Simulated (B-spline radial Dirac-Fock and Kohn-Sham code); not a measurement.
## Run log: Np

ΔSCF core binding energies without Breit or QED terms, calculated with a radial B-spline solver. Keys: rel is the Hamiltonian (dirac, or spin-free x2c and nr, where L3 and M5 stand for the whole 2p and 3d shells), method is hf or an exchange,correlation pair (spin-unpolarised, also for the hole states), nuc the nuclear model, radius_factor scales its radius, rmax is the box in bohr, h the logarithmic mesh step, order the B-spline order, points the quadrature points per cell, c_factor scales the speed of light, and damp, ndamp, maxit and tol steer the iteration. The run stops when the commutator error falls below 10·tol·max(1, Z/10), or the numerical noise floor, and the energy has settled to about 1e-8 Ha; the virial ratio is −V/T.

Input (task.json):

```json
{"items": [{"Z": 93, "q": 0, "cfg": [[1, 0, 2], [2, 0, 2], [2, 1, 6], [3, 0, 2], [3, 1, 6], [3, 2, 10], [4, 0, 2], [4, 1, 6], [4, 2, 10], [4, 3, 14], [5, 0, 2], [5, 1, 6], [5, 2, 10], [5, 3, 4], [6, 0, 2], [6, 1, 6], [6, 2, 1], [7, 0, 2]], "A": 237, "rrms": 5.7436, "do": "settings", "holes": ["K", "L3", "M5"],
  "settings": [{"rel": "dirac", "method": "lda,vwn", "nuc": "fermi", "radius_factor": 1.0, "rmax": 45.0, "h": 0.3, "order": 6, "points": 10, "c_factor": 1.0, "maxit": 60, "damp": 0.8, "ndamp": 3, "tol": 1e-08}]}]}
```

Command: `python xray2_run.py task.json out`

Ground-state iterations:

```
iter   energy (Ha)        error
   1   -28836.50071228  3.18e+00
   2   -28841.05640416  4.66e-01
   3   -28843.22955439  3.16e-01
   4   -28844.41476779  2.15e-01
   5   -28835.64156335  4.05e-01
   6   -28845.26020828  9.62e-02
   7   -28845.59555013  4.38e-02
   8   -28845.68265422  5.82e-03
   9   -28845.68352273  1.88e-03
  10   -28845.68364358  3.84e-04
  11   -28845.68364770  1.99e-05
  12   -28845.68364772  2.22e-06
  13   -28845.68364772  7.59e-08
```

The ground state converged in 13 iterations, with total energy -28845.68365 Ha, virial ratio 1.81331 and highest orbital energy -2.23 eV. ΔSCF binding energies: K (1s) 119430.8 eV, L3 (2p3/2) 17614.6 eV, M5 (3d5/2) 3649.9 eV.
